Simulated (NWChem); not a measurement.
|  | SMILES | formula | geometry optimised at |
|---|---|---|---|
| A | C1=CCCC1 | C5H8 | PBE0/def2-SVP |
| B | O=S(F)F | SOF2 | PBE0/def2-SVP |
| C | FC(F)Cl | CHClF2 | PBE0/def2-SVP |
| D | ClBr | BrCl | PBE0/def2-SVP |

**Question.** Rank by dipole moment, lowest first, as NWChem gives it at B3LYP/def2-SVP. Flexible species stand in one conformer each, which need not be the lowest.

**Answer.** A (0.17 D), D (0.51 D), C (1.37 D), B (1.85 D)
